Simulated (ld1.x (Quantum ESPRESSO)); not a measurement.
Am: TM pseudisation with PBE, fully relativistic reference atom.

The input file (ld1.x (Quantum ESPRESSO) 7.5):

```
&input
   title='Am', zed=95., rel=2, dft='PBE', iswitch=3,
   config='[Rn] 5f6 6d1 7s2 7p0', rel_dist='average',
   nld=7, rlderiv=3.90, eminld=-4.0, emaxld=5.0, deld=0.02
 /
 &inputp
   pseudotype=2, tm=.true., lloc=-2, rcloc=0.90,
   nlcc=.true., new_core_ps=.true., rcore=0.70,
   file_pseudopw='Am.UPF', file_wfcaegen='ae.wfc', file_wfcncgen='nc.wfc', file_beta='beta', file_chi='chi'
 /
4
7S  1  0   2.00   0.00  3.25  3.25  0.0
6P  2  1   6.00   0.00  1.85  1.85  0.0
6D  3  2   1.00   0.00  3.60  3.60  0.0
5F  4  3   6.00   0.00  1.10  1.10  0.0
 &test
   configts(1)='5f6 6p6 6d1 7s2 7p0'
 /
```

Command:

```bash
ld1.x < Am.in > Am.out
```

Output (shortened: banner, matrices, multipoles, cross overlaps and the repeated all-electron block are left out):

```
Program LD1 v.7.5
 classical turning point too close to mesh           7           0          -1
 classical turning point too close to mesh           7           1           1
 classical turning point too close to mesh           7           1          -2
 classical turning point too close to mesh           5           3           3
 classical turning point too close to mesh           5           3          -4
 classical turning point too close to mesh           6           2           2
 classical turning point too close to mesh           6           2          -3
 classical turning point too close to mesh           7           1          -2
 state nlj           5           3   3.5000000000000000       not converged
 state nlj           6           2   1.5000000000000000       not converged
 state nlj           6           2   2.5000000000000000       not converged
 state nlj           7           1  0.50000000000000000       not converged
 state nlj           7           1   1.5000000000000000       not converged
 state nlj           5           3   2.5000000000000000       not converged
 state nlj           5           3   3.5000000000000000       not converged
 state nlj           6           2   1.5000000000000000       not converged
 state nlj           6           2   2.5000000000000000       not converged
 state nlj           7           1  0.50000000000000000       not converged
 state nlj           7           1   1.5000000000000000       not converged
     --------------------------- All-electron run ----------------------------

     Am
     dirac relativistic calculation

     atomic number is 95.00
     dft =PBE   lsd =0 sic =0 latt =0  beta=0.20 tr2=1.0E-14
     Exchange-correlation= PBE
                           (   1   4   3   4   0   0   0)
     mesh =1293 r(mesh) =  99.09937 a.u. xmin = -7.00 dx = 0.01250
     1 Ry =  13.60569312 eV, c = 137.03599908

     n l j   nl                  e(Ry)          e(Ha)          e(eV)
     Spin orbit split results
     1 0 0.5 1S 1( 2.00)     -9212.3896     -4606.1948   -125340.9455
     2 0 0.5 2S 1( 2.00)     -1741.7922      -870.8961    -23698.2901
     2 1 0.5 2P 1( 2.00)     -1680.5996      -840.2998    -22865.7231
     2 1 1.5 2P 1( 4.00)     -1349.9300      -674.9650    -18366.7338
     3 0 0.5 3S 1( 2.00)      -444.3633      -222.1817     -6045.8713
     3 1 0.5 3P 1( 2.00)      -416.6768      -208.3384     -5669.1768
     3 1 1.5 3P 1( 4.00)      -339.8314      -169.9157     -4623.6420
     4 0 0.5 4S 1( 2.00)      -115.5205       -57.7602     -1571.7365
     4 1 0.5 4P 1( 2.00)      -102.9521       -51.4760     -1400.7342
     4 1 1.5 4P 1( 4.00)       -82.5919       -41.2959     -1123.7194
     3 2 1.5 3D 1( 4.00)      -296.8140      -148.4070     -4038.3598
     3 2 2.5 3D 1( 6.00)      -281.5271      -140.7635     -3830.3708
     5 0 0.5 5S 1( 2.00)       -26.1759       -13.0880      -356.1417
     5 1 0.5 5P 1( 2.00)       -21.1849       -10.5925      -288.2359
     5 1 1.5 5P 1( 4.00)       -16.1749        -8.0874      -220.0705
     4 2 1.5 4D 1( 4.00)       -62.8350       -31.4175      -854.9137
     4 2 2.5 4D 1( 6.00)       -59.1348       -29.5674      -804.5705
     6 0 0.5 6S 1( 2.00)        -3.9483        -1.9742       -53.7200
     5 2 1.5 5D 1( 4.00)        -8.9038        -4.4519      -121.1427
     5 2 2.5 5D 1( 6.00)        -8.1561        -4.0781      -110.9697
     4 3 2.5 4F 1( 6.00)       -33.1335       -16.5667      -450.8039
     4 3 3.5 4F 1( 8.00)       -32.1426       -16.0713      -437.3221
     6 1 0.5 6P 1( 2.00)        -2.4817        -1.2408       -33.7648
     6 1 1.5 6P 1( 4.00)        -1.6670        -0.8335       -22.6812
     5 3 2.5 5F 1( 2.57)        -0.4807        -0.2404        -6.5408
     5 3 3.5 5F 1( 3.43)        -0.3892        -0.1946        -5.2957
     6 2 1.5 6D 1( 0.40)        -0.1805        -0.0903        -2.4559
     6 2 2.5 6D 1( 0.60)        -0.1397        -0.0699        -1.9012
     7 0 0.5 7S 1( 2.00)        -0.3277        -0.1638        -4.4586
     7 1 0.5 7P 1( 0.00)        -0.1185        -0.0593        -1.6128
     7 1 1.5 7P 1( 0.00)        -0.0725        -0.0362        -0.9860
     Averaged results
     1 0     1S 1( 2.00)     -9212.3896     -4606.1948   -125340.9455
     2 0     2S 1( 2.00)     -1741.7922      -870.8961    -23698.2901
     2 1     2P 1( 6.00)     -1460.1532      -730.0766    -19866.3969
     3 0     3S 1( 2.00)      -444.3633      -222.1817     -6045.8713
     3 1     3P 1( 6.00)      -365.4465      -182.7233     -4972.1536
     4 0     4S 1( 2.00)      -115.5205       -57.7602     -1571.7365
     4 1     4P 1( 6.00)       -89.3786       -44.6893     -1216.0577
     3 2     3D 1(10.00)      -287.6418      -143.8209     -3913.5664
     5 0     5S 1( 2.00)       -26.1759       -13.0880      -356.1417
     5 1     5P 1( 6.00)       -17.8449        -8.9225      -242.7923
     4 2     4D 1(10.00)       -60.6149       -30.3075      -824.7078
     6 0     6S 1( 2.00)        -3.9483        -1.9742       -53.7200
     5 2     5D 1(10.00)        -8.4552        -4.2276      -115.0389
     4 3     4F 1(14.00)       -32.5672       -16.2836      -443.1000
     6 1     6P 1( 6.00)        -1.9386        -0.9693       -26.3757
     5 3     5F 1( 6.00)        -0.4284        -0.2142        -5.8293
     6 2     6D 1( 1.00)        -0.1560        -0.0780        -2.1231
     7 0     7S 1( 2.00)        -0.3277        -0.1638        -4.4586
     7 1     7P 1( 0.00)        -0.0878        -0.0439        -1.1949

     final scf error:  3.3E-15 reached in  34 iterations

     Etot =  -61041.678305 Ry,  -30520.839153 Ha, -830514.342731 eV

     Ekin =   76360.851626 Ry,   38180.425813 Ha, 1038942.313838 eV
     Encl = -159018.341208 Ry,  -79509.170604 Ha,-2163554.751407 eV
     Eh   =   22632.449344 Ry,   11316.224672 Ha,  307930.160402 eV
     Exc  =   -1016.638068 Ry,    -508.319034 Ha,  -13832.065564 eV

     normalization and overlap integrals

     s(1S/1S) =  1.000000  <r> =   0.0130  <r2> =    0.0002  r(max) =   0.0076
     s(2S/2S) =  1.000000  <r> =   0.0537  <r2> =    0.0035  r(max) =   0.0460
     s(2P/2P) =  1.000000  <r> =   0.0433  <r2> =    0.0024  r(max) =   0.0332
     s(2P/2P) =  1.000000  <r> =   0.0540  <r2> =    0.0036  r(max) =   0.0422
     s(3S/3S) =  1.000000  <r> =   0.1401  <r2> =    0.0226  r(max) =   0.1298
     s(3P/3P) =  1.000000  <r> =   0.1314  <r2> =    0.0203  r(max) =   0.1205
     s(3P/3P) =  1.000000  <r> =   0.1505  <r2> =    0.0264  r(max) =   0.1382
     s(4S/4S) =  1.000000  <r> =   0.3036  <r2> =    0.1042  r(max) =   0.2890
     s(4P/4P) =  1.000000  <r> =   0.3015  <r2> =    0.1036  r(max) =   0.2854
     s(4P/4P) =  1.000000  <r> =   0.3388  <r2> =    0.1304  r(max) =   0.3194
     s(3D/3D) =  1.000000  <r> =   0.1295  <r2> =    0.0197  r(max) =   0.1076
     s(3D/3D) =  1.000000  <r> =   0.1351  <r2> =    0.0213  r(max) =   0.1118
     s(5S/5S) =  1.000000  <r> =   0.6263  <r2> =    0.4386  r(max) =   0.5967
     s(5P/5P) =  1.000000  <r> =   0.6492  <r2> =    0.4733  r(max) =   0.6118
     s(5P/5P) =  1.000000  <r> =   0.7285  <r2> =    0.5957  r(max) =   0.6846
     s(4D/4D) =  1.000000  <r> =   0.3342  <r2> =    0.1287  r(max) =   0.3076
     s(4D/4D) =  1.000000  <r> =   0.3451  <r2> =    0.1370  r(max) =   0.3194
     s(6S/6S) =  1.000000  <r> =   1.3757  <r2> =    2.1150  r(max) =   1.2632
     s(5D/5D) =  1.000000  <r> =   0.8074  <r2> =    0.7402  r(max) =   0.7380
     s(5D/5D) =  1.000000  <r> =   0.8350  <r2> =    0.7918  r(max) =   0.7566
     s(4F/4F) =  1.000000  <r> =   0.3313  <r2> =    0.1282  r(max) =   0.2681
     s(4F/4F) =  1.000000  <r> =   0.3367  <r2> =    0.1322  r(max) =   0.2749
     s(6P/6P) =  1.000000  <r> =   1.5355  <r2> =    2.6531  r(max) =   1.3787
     s(6P/6P) =  1.000000  <r> =   1.7877  <r2> =    3.6068  r(max) =   1.5622
     s(5F/5F) =  1.000000  <r> =   1.2648  <r2> =    1.9829  r(max) =   0.9358
     s(5F/5F) =  1.000000  <r> =   1.3084  <r2> =    2.1402  r(max) =   0.9595
     s(6D/6D) =  1.000000  <r> =   3.0620  <r2> =   11.3863  r(max) =   2.2169
     s(6D/6D) =  1.000000  <r> =   3.3322  <r2> =   13.5909  r(max) =   2.3599
     s(7S/7S) =  1.000000  <r> =   3.8839  <r2> =   17.1022  r(max) =   3.3073
     s(7P/7P) =  1.000000  <r> =   5.2393  <r2> =   31.6845  r(max) =   4.2466
     s(7P/7P) =  1.000000  <r> =   6.3083  <r2> =   46.0167  r(max) =   5.0588

     ------------------------ End of All-electron run ------------------------

     --------------------- Generating NC pseudopotential ---------------------

      Generating local potential from pseudized AE potential:
      Matching radius rcloc =   0.9000
      Enforcing V''(0)=0 (lloc=-2)

      Local pseudo, rcloc= 0.901 Estimated cut-off energy=    38.59 Ry

      Computing core charge for nlcc:

       r > 0.70 : true rho core
      Core charge pseudized with two Bessel functions
      Integrated core pseudo-charge :  30.57

     Fully relativistic calculation: |psi|^2

     Wfc 7S LC norm =  0.99996129 SC norm =  0.00003742 missing  0.00000129

     Wfc 6P LC norm =  0.99973091 SC norm =  0.00026908 missing  0.00000000

     Wfc 6P LC norm =  0.99980180 SC norm =  0.00019815 missing  0.00000005

     Wfc 6D LC norm =  0.99993213 SC norm =  0.00006785 missing  0.00000001

     Wfc 6D LC norm =  0.99994283 SC norm =  0.00005514 missing  0.00000204

     Wfc 5F LC norm =  0.99961050 SC norm =  0.00038950 missing  0.00000000

     Wfc 5F LC norm =  0.99963022 SC norm =  0.00036970 missing  0.00000008

      Wfc   7S  rcut= 3.226  Using Troullier-Martins method

      Wfc   6P  rcut= 1.861  Using Troullier-Martins method

      Wfc   6P  rcut= 1.861  Using Troullier-Martins method

      Wfc   6D  rcut= 3.565  Using Troullier-Martins method

      Wfc   6D  rcut= 3.565  Using Troullier-Martins method

      Wfc   5F  rcut= 1.101  Using Troullier-Martins method

      Wfc   5F  rcut= 1.101  Using Troullier-Martins method

     ------------------- End of pseudopotential generation -------------------

 classical turning point too close to mesh           7           0          -1
 classical turning point too close to mesh           7           1           1
 classical turning point too close to mesh           7           1          -2
 classical turning point too close to mesh           5           3           3
 classical turning point too close to mesh           5           3          -4
 classical turning point too close to mesh           6           2           2
 classical turning point too close to mesh           6           2          -3
 classical turning point too close to mesh           7           1          -2
 state nlj           5           3   3.5000000000000000       not converged
 state nlj           6           2   1.5000000000000000       not converged
 state nlj           6           2   2.5000000000000000       not converged
 state nlj           7           1  0.50000000000000000       not converged
 state nlj           7           1   1.5000000000000000       not converged
 state nlj           5           3   2.5000000000000000       not converged
 state nlj           5           3   3.5000000000000000       not converged
 state nlj           6           2   1.5000000000000000       not converged
 state nlj           6           2   2.5000000000000000       not converged
 state nlj           7           1  0.50000000000000000       not converged
 state nlj           7           1   1.5000000000000000       not converged
     Computing logarithmic derivative in   3.91530

       Warning: n=3, l=1 expected 1 nodes, found 2
       Setting wfc to zero for this iteration
       (This warning will only be printed once per wavefunction)

     Computing logarithmic derivative in   3.91530
     Computing the partial wave expansion
     R is outside the sphere for l=    0 j= 0.50
     R is outside the sphere for l=    1 j= 0.50
     R is outside the sphere for l=    1 j= 1.50
     R is outside the sphere for l=    2 j= 1.50
     R is outside the sphere for l=    2 j= 2.50
     R is outside the sphere for l=    3 j= 2.50
     R is outside the sphere for l=    3 j= 3.50

     ---------------------- Testing the pseudopotential ----------------------

     Am
     dirac relativistic calculation

     atomic number is 95.00   valence charge is 15.00
     dft =PBE   lsd =0 sic =0 latt =0  beta=0.20 tr2=1.0E-14
     mesh =1293 r(mesh) =  99.09937 xmin = -7.00 dx = 0.01250

     n l  j  nl             e AE (Ry)       e PS (Ry)    De AE-PS (Ry)
     4 3 2.5 5F   1( 2.57)       -0.48074       -0.48034       -0.00040
     4 3 3.5 5F   1( 3.43)       -0.38923       -0.38923        0.00000
     2 1 0.5 6P   1( 2.00)       -2.48167       -2.48167        0.00000
     2 1 1.5 6P   1( 4.00)       -1.66704       -1.66706        0.00002
     3 2 1.5 6D   1( 0.40)       -0.18050       -0.18050       -0.00000
     3 2 2.5 6D   1( 0.60)       -0.13974       -0.13974        0.00000
     1 0 0.5 7S   1( 2.00)       -0.32770       -0.32770        0.00000
     3 1 0.5 7P   1( 0.00)       -0.11854       -0.11854        0.00000
     3 1 1.5 7P   1( 0.00)       -0.07247       -0.09421        0.02174  !

     eps = 5.8E-15  iter = 10

     Etot =  -61041.678305 Ry,  -30520.839153 Ha, -830514.342731 eV
     Etotps =  -216.436050 Ry,    -108.218025 Ha,   -2944.762483 eV

     Ekin =      98.802569 Ry,      49.401284 Ha,    1344.277428 eV
     Encl =    -324.702199 Ry,    -162.351100 Ha,   -4417.798479 eV
     Ehrt =     110.775050 Ry,      55.387525 Ha,    1507.171337 eV
     Ecxc =    -115.227088 Ry,     -57.613544 Ha,   -1567.744395 eV
     (Ecc =     -93.166207 Ry,     -46.583104 Ha,   -1267.590823 eV)
     Epseu=      13.915618 Ry,       6.957809 Ha,     189.331627 eV

     ---------------------- End of pseudopotential test ----------------------
```

Generation and configuration tests took about 8.3 s on one core of a shared server CPU.
